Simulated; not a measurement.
Cost and result up the ladder for Cu(NCMe)(OtBu) (C₆H₁₂CuNO) (21 atoms). Charge 0, multiplicity 1. Geometry: PBE-D4/def2-SVP.

| atom | x (Å) | y (Å) | z (Å) |
| --- | --- | --- | --- |
| Cu1 | 0.193 | -0.742 | 0.918 |
| N2 | 0.896 | -0.538 | 2.559 |
| C3 | 1.360 | -0.390 | 3.629 |
| C4 | 1.932 | -0.204 | 4.948 |
| H5 | 2.799 | -0.881 | 5.096 |
| H6 | 1.180 | -0.420 | 5.734 |
| H7 | 2.279 | 0.842 | 5.073 |
| O8 | -0.521 | -1.064 | -0.687 |
| C9 | -0.701 | -0.101 | -1.694 |
| C10 | 0.656 | 0.513 | -2.101 |
| C11 | -1.328 | -0.826 | -2.902 |
| C12 | -1.649 | 1.015 | -1.207 |
| H13 | 0.567 | 1.237 | -2.939 |
| H14 | 1.102 | 1.041 | -1.231 |
| H15 | 1.354 | -0.294 | -2.404 |
| H16 | -0.655 | -1.642 | -3.236 |
| H17 | -1.510 | -0.142 | -3.757 |
| H18 | -2.291 | -1.285 | -2.601 |
| H19 | -1.192 | 1.541 | -0.340 |
| H20 | -2.606 | 0.570 | -0.867 |
| H21 | -1.868 | 1.769 | -1.993 |

The program on 4 threads of Arm Neoverse V1 on a shared host. Times are rough, and most runs start from the orbitals of an earlier one. PBE0-D4/def2-TZVP serves as the yardstick here, not as an exact answer. Differences are given only for rows in sets of like size (and for xTB, whose basis is part of the method), since another set adds its own error. Binding counts from free atoms at the same level (Cu doublet, N quartet, C triplet, H doublet, O triplet; other spins of the atoms weren't run), without zero-point energy or a counterpoise term.

The 6-31G sets use Cartesian d functions. B3LYP takes the VWN-RPA correlation. Correlated methods freeze 17 core orbitals.

Correlated methods converge slowly with the basis.

```tsv
level	functions	wall time	binding energy per atom (eV)	difference from PBE0-D4/def2-TZVP (eV)	remarks
HF/6-31G	125	1.9 s	2.89	–	–
B3LYP-D4/6-31G	125	3.4 s	4.14	–	–
PBE-D4/def2-SVP	203	3.8 s	4.33	–	–
PBE0-D4/def2-SVP	203	7 s	4.22	–	–
PBE-D4/def2-TZVP (with forces)	365	10 s	4.26	0.10	–
r2SCAN-D4/def2-TZVP	365	16 s	4.16	0.01	–
PBE0-D4/def2-TZVP	365	19 s	4.16	0.00	–
MP2/def2-TZVP	365	22 s	4.08	-0.07	test for broken spin undecided
B97M-V/def2-TZVP	365	36 s	4.14	-0.01	–
```
